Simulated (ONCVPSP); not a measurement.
# Building the ONCV potential for La (BLYP, scalar-relativistic).

ONCVPSP 4.0.1 was run on this input:

```
# ATOM AND REFERENCE CONFIGURATION
# atsym  z   nc   nv     iexc    psfile
  La 57.00    9    4  -106131      upf
#
#   n    l    f
    1    0    2.00
    2    0    2.00
    2    1    6.00
    3    0    2.00
    3    1    6.00
    3    2   10.00
    4    0    2.00
    4    1    6.00
    4    2   10.00
    5    0    2.00
    5    1    6.00
    5    2    1.00
    6    0    2.00
#
# PSEUDOPOTENTIAL AND OPTIMIZATION
# lmax
    3
#
#   l,   rc,      ep,       ncon, nbas, qcut
    0    2.80    0.00    5    9    5.30
    1    2.75    0.00    5    8    3.90
    2    0.80    0.00    3    7   11.10
    3    2.20    0.12    4    8    4.80
#
# LOCAL POTENTIAL
# lloc, lpopt,  rc(5),   dvloc0
    4    5    0.80    0.00
#
# VANDERBILT-KLEINMAN-BYLANDER PROJECTORs
# l, nproj, debl
    0    2    1.20
    1    1    1.50
    2    2    2.20
    3    3    3.70
#
# MODEL CORE CHARGE
# icmod, fcfact, rcfact
    4    0.70    0.00
#
# LOG DERIVATIVE ANALYSIS
# epsh1, epsh2, depsh
   -3.00    5.00    0.02
#
# OUTPUT GRID
# rlmax, drl
    6.00    0.01
#
# TEST CONFIGURATIONS
# ncnf
    4
# nvcnf
#   n    l    f
    4
    5    0    2.00
    5    1    6.00
    5    2    1.00
    6    0    1.00
#
    4
    5    0    2.00
    5    1    6.00
    5    2    1.00
    6    0    0.00
#
    4
    5    0    2.00
    5    1    6.00
    5    2    0.00
    6    0    0.00
#
    5
    5    0    2.00
    5    1    6.00
    5    2    1.00
    6    0    0.00
    6    1    2.00
#
```

Command:

```bash
oncvpsp.x < La.dat > La.out
```

Output (shortened: citation, most of the input echo, consistency checks and plot data are left out):

```
[... start of the log left out ...]
         0.00010     0.00272      106.26

Calculating optimized projector #   3

 for l=   3

    Fraction of norm inside rc  0.133060
    Optimizing pswf for qcut=   4.80 a_B^-1,  ecut=  11.50 Ha
    Residual kinetic energy error=  2.16D+00 Ha

    Energy error per electron        Cutoff
         Ha          eV             Ha
         0.01000     0.27211       43.32
         0.00100     0.02721       80.11
         0.00010     0.00272       88.71
         0.00001     0.00027       95.52

Construct Vanderbilt / Kleinmman-Bylander projectors

B matrix Hermiticity error, ll=   0
   1   2    8.5352E-05

  Orthonormal projector coefficients  1.6384E+01  8.6168E-01

B matrix Hermiticity error, ll=   2
   1   2    1.2179E-04

  Orthonormal projector coefficients  1.7620E+01  6.3337E+00

B matrix Hermiticity error, ll=   3
   1   2    3.2425E-04
   1   3    5.1927E-04
   2   3   -2.3025E-04

  Orthonormal projector coefficients  3.0990E+01 -1.1201E+01 -6.0139E+00
oncvpsp: lschvkbb ERROR   3   2 100
```

The run stopped because the bound-state solver with the separable projectors failed.

The run took about 3.3 s on one core of a shared server CPU.
